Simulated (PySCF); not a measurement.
Method: PySCF 2.14.0 with B3LYP-D3(BJ)/def2-TZVP. Isolated molecules, 0 K electronic values unless said otherwise. B3LYP has the VWN-RPA correlation part, as in Gaussian. 

Reference species (SMILES): `CC=C=C=C` (neutral, multiplicity 1).

- HOMO–LUMO gap: 4.98 eV
- dipole moment: 0.78 D
- HOMO: -6.50 eV

After one change: the HOMO–LUMO gap increases by 0.65 eV; the dipole moment falls by 0.21 D; the HOMO rises by 0.03 eV.

### Question
What was changed between the two runs? The new species is one of these.
(A) `C=C1C=CC1`
(B) `C=C1CC1=C`
(C) `C1=CCC=C1`
(D) `CC=C1C=C1`

### Answer
A, `C=C1C=CC1`
